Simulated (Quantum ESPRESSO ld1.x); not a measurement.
Question: Coherent X-ray form factor from a spherical all-electron density. All-electron calculation, scalar-relativistic Kohn-Sham, LDA (Slater exchange, Perdew-Zunger correlation), spin-polarised, spherical densities, point nucleus. Program: ld1.x of Quantum ESPRESSO 7.5.

sin(theta)/lambda (1/angstrom),f0 (electrons)
0.05,84.333
0.1,82.428
0.15,79.545
0.2,76.032
0.25,72.236
0.3,68.435
0.4,61.428
0.5,55.457
0.6,50.331
0.8,41.876
1,35.358
1.25,29.137
1.5,24.256
2,17.620

The species is in the configuration that NIST lists as its ground one. Which atom or ion scatters so?

Answer: The uranium ion U7+, [Hg] 6p5. Extrapolating in s^2 from the first two rows gives f0(0) = 85.0, near the electron count 85; among species with that count, the fall with angle is slower the higher Z, and the table is that of Z = 92; from so few rows the species is fixed only to a neighbour or two.

The calculation behind this needed 0.96 s of wall time on one thread (processor not recorded).
